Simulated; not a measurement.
Computed with an electronic-structure code on PBE0-D4/def2-TZVP structures; ΔE is electronic, products minus reactants. CCSD(T)/CBS is the MP2 limit (def2-TZVPP, def2-QZVPP) plus CCSD(T) − MP2 in def2-TZVPP, frozen cores. This one scheme is used for every species. DFT in def2-TZVPP. B3LYP here is the variant with VWN-RPA as its local correlation; programs differ in this. Each species was taken in one conformer, which may not be the lowest.

`CN[SiH](C)F` + `BC` → `BC[SiH](C)F` + CH₃NH₂  (formal exchange of groups at the Si–N bond)

| level | ΔE (kcal/mol) | difference from CCSD(T)/CBS |
| --- | --- | --- |
| PBE-D4 | 10.7 | -1.5 |
| r2SCAN-D4 | 11.9 | -0.3 |
| PBE0-D4 | 11.3 | -0.9 |
| B3LYP-D4 | 13.1 | 0.9 |
| ωB97X-V | 12.5 | 0.3 |
| ωB97M-V | 12.4 | 0.2 |
| B2PLYP | 13.0 | 0.8 |
| PBE | 10.7 | -1.5 |
| r2SCAN | 11.8 | -0.4 |
| PBE0 | 11.3 | -0.9 |
| B3LYP | 13.0 | 0.8 |
| HF/def2-TZVPP | 14.8 | 2.6 |
| MP2/def2-TZVPP | 12.4 | 0.2 |
| SCS-MP2/def2-TZVPP | 12.9 | 0.7 |
| CCSD/def2-TZVPP | 12.6 | 0.4 |
| CCSD(T)/def2-TZVPP | 12.2 | 0.0 |
| HF/def2-QZVPP | 14.9 | 2.7 |
| MP2/def2-QZVPP | 12.5 | 0.3 |
| SCS-MP2/def2-QZVPP | 12.9 | 0.7 |
| HF/CBS(def2) | 14.9 | 2.7 |
| MP2/CBS(def2) | 12.5 | 0.3 |
| CCSD/CBS(def2) | 12.6 | 0.4 |
| CCSD(T)/CBS | 12.2 | 0 |

Largest T1 diagnostic among the species: 0.011.

In def2-TZVPP, CCSD(T) changes the Hartree–Fock value by −2.6 kcal/mol (the triples alone add −0.4 kcal/mol) and MP2 changes it by −2.4 kcal/mol.

CCSD(T)/CBS has its own doubt, a few kJ/mol and more with outer-core shells, so smaller differences from it don't rank the levels.

Wall-clock times of runs on species here (7 to 13 atoms): PBE-D4/def2-TZVPP single point (4 runs), 1.1 to 3.2 s each; B3LYP-D4/def2-TZVPP single point (4 runs), 1.5 to 7 s each; wB97M-V/def2-TZVPP single point (4 runs), 3.8 to 15 s each; CCSD(T)/def2-TZVPP single point (4 runs), 7 s to 5.2 min each. They ran on 2 to 4 threads of Arm Neoverse V1 (where recorded). Some hosts were shared, so the times are rough. The program was a development build.
